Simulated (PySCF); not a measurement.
B3LYP has the VWN-RPA correlation part, as in Gaussian. Delta-SCF ions had no search for a lower state. Excitations are Tamm–Dancoff values on a coarser integration grid. The basis has no diffuse functions, so Rydberg states are missing or too high.

C₈H₇F₃O, SMILES `c1(ccc(C(F)(F)F)cc1)OC` (C–O–C–C torsion 0°) (charge 0, multiplicity 1)

Calculation: B3LYP-D3(BJ)/def2-TZVP // PBE0-D3(BJ)/def2-SVP in PySCF 2.14.0.

```yaml
HOMO: -6.71 eV
dipole_moment: 3.86 D
HOMO–LUMO gap: 5.82 eV
LUMO: -0.88 eV
S1 excitation (TDA): 5.10 eV
S1 oscillator strength: 0.020
brightest of the four lowest singlets (TDA): 6.89 eV
T1 excitation (TDA): 3.95 eV
S1–T1 gap (TDA): 1.15 eV
vertical ionisation energy (Delta-SCF): 8.65 eV
total_energy: -684.1340 Ha
cost: around 17 core-minutes (rough)
```

```xyz
19

C      2.7148     1.5317     1.2953
O      2.4571     0.5100     0.3715
C      1.1832     0.1682     0.1154
C      0.0686     0.7681     0.7146
C     -1.2119     0.3352     0.3784
C     -1.3975    -0.6872    -0.5480
C     -2.7817    -1.1070    -0.9411
F     -3.6514    -0.9546     0.0640
F     -3.2504    -0.3850    -1.9687
F     -2.8229    -2.3889    -1.3203
C     -0.2819    -1.2870    -1.1423
C      0.9956    -0.8652    -0.8153
H      2.2756     2.4930     0.9760
H      3.8053     1.6398     1.3473
H      2.3327     1.2810     2.3004
H      0.1858     1.5680     1.4456
H     -2.0787     0.7992     0.8531
H     -0.4208    -2.0965    -1.8615
H      1.8787    -1.3228    -1.2643
```
